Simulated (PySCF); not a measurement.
Constitutional and geometric isomers with formula CH8Si3. Isolated molecules, 0 K electronic values unless said otherwise. One relaxed conformer stands for each flexible species; it need not be the lowest. Strings in code marks are SMILES. All members: neutral, multiplicity 1. Level: ωB97X-D3(BJ)/def2-TZVP // PBE0-D3(BJ)/def2-TZVP (PySCF). Delta-SCF ions had no search for a lower state.  The removal energy is E(N − 1 electrons) − E(N electrons) at the parent's geometry; ε(HOMO) is measured against the vacuum level.

```
species                                          −ε(HOMO) (eV)  vertical ionisation energy (Delta-SCF) (eV)
-----------------------------------------------  -------------  -------------------------------------------
`C/[SiH]=[SiH]/[SiH3]`                                    7.75                                         7.49
`[SiH2]=[SiH]C[SiH3]` (Si–Si–C–Si torsion 71°)            7.81                                         7.61
`C[SiH2][SiH]=[SiH2]` (C–Si–Si–Si torsion 105°)           7.91                                         7.68
`[SiH3]/C=[SiH]\[SiH3]`                                   9.02                                     withheld
`[SiH2]=C([SiH3])[SiH3]`                                  9.31                                         8.95
`C1[SiH2][SiH2][SiH2]1`                                   9.40                                         9.17
```

### Question
Fit vertical ionisation energy (Delta-SCF) = a + b·x to the 5 complete rows by least squares, with x = −ε(HOMO) in eV. Give a, b and the rms residual, and predict the withheld value.

### Answer
Means of the 5 rows: x̄ = 8.436, ȳ = 8.18 eV. Σ(x − x̄)² = 2.8323 and Σ(x − x̄)(y − ȳ) = 2.7205, so b = 0.961 and a = ȳ − b·x̄ = 0.073 eV. The rms residual is 0.047 eV. At x = 9.02 the line gives 8.74 eV. The run for `[SiH3]/C=[SiH]\[SiH3]` gave 8.61 eV, so the line is off by 0.13 eV, more than twice the rms residual.

Codes: PySCF.
